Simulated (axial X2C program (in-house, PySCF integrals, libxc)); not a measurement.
# Curves of CfOH⁺ from open-shell CI on f9 s1

Computed with an in-house all-electron X2C program for linear molecules (integrals from PySCF): two-component X2C with atomic mean-field Coulomb and Gaunt terms, basis Cf dyall-v3z, O dyall-v3z, H dyall-v3z (cores contracted in-house). Orbitals come from Hartree–Fock averaged over the configuration Cf f9 s1; CI then distributes these electrons over the f, s shells of Cf.

Scan along the Cf–O bond with OH moving as one mass, its bond held at 0.950 Å; masses Cf 251.080 u, O 15.995 u, H 1.008 u. Energies in cm⁻¹ from the lowest point; levels are followed by energy order within each Ω. Lowest level at 1.968 Å: 100% f9 s1.

| R (Å) | (1)Ω=8 | (1)Ω=7 | (1)Ω=6 | (1)Ω=5 | (1)Ω=4 |
| --- | --- | --- | --- | --- | --- |
| 1.830 | 2636 | 3666 | 4496 | 5034 | 5290 |
| 1.899 | 547 | 1480 | 2226 | 2722 | 2980 |
| 1.968 | 0 | 846 | 1520 | 1979 | 2234 |
| 2.047 | 764 | 1523 | 2127 | 2547 | 2793 |
| 2.125 | 2556 | 3239 | 3782 | 4167 | 4402 |
| 2.214 | 5445 | 6051 | 6535 | 6882 | 7103 |
| 2.322 | 9685 | 10212 | 10633 | 10939 | 11140 |

(1) Fit the curves (1)Ω=8, (1)Ω=7, (1)Ω=6, (1)Ω=5, (1)Ω=4 near their minima.

The 5 lowest curves are shown; the next is (1)Ω=3, from 2338 cm⁻¹.

There is no dynamic correlation: spin–orbit spacings and, for f shells, spacings inside one term are the most reliable numbers, splittings between terms come out too wide, and energies between configurations are not reliable, so the lowest level need not be the ground state of the molecule. At most 4 roots were kept for each Ω > 0 (twice that for Ω = 0) within 2.2 eV of the lowest, so higher up levels can be missing between those listed; levels with Ω > 0 are doubly degenerate and listed once, Ω = 0 levels singly. The molecule was held linear; bending was not examined.

Answers

(1) From the open-shell CI curves, Te from the lowest:

```tsv
level	Te (cm⁻¹)	Re (Å)	ωe (cm⁻¹)
(1)Ω=8	0	1.963	720.3
(1)Ω=7	850	1.968	715.6
(1)Ω=6	1522	1.972	712.3
(1)Ω=5	1978	1.974	709.9
(1)Ω=4	2233	1.974	708.2
```

Without dynamic correlation distances can be off by several hundredths of an Å (long for ionic bonds, short for multiple bonds) and the wavenumbers are rough.

Time and hardware: 9 timed runs behind this (inputs of 3 atoms) needed 4.5 to 99 s of wall time each (median 6.5 s), on one thread of Arm Neoverse N1. The hosts were shared, so the times are rough.
